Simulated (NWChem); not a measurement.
|  | SMILES | formula | geometry optimised at |
|---|---|---|---|
| A | [Cl][Be][GeH3] | BeGeH3Cl | PBE0/def2-SVP |
| B | [GeH3][Mg][Cl] | MgGeH3Cl | PBE0/def2-SVP |
| C | [Cl][Cd][GeH3] | CdGeH3Cl | PBE0/def2-SVP |
| D | Cl[Se][GeH3] | GeH3SeCl | PBE0/def2-SVP |

Q: Rank by static isotropic polarisability, lowest first, as NWChem gives it at PBE0/def2-SVPD; def2 core potentials past Kr.

A: A (65.2 bohr³), D (76.2 bohr³), B (80.2 bohr³), C (84.1 bohr³)
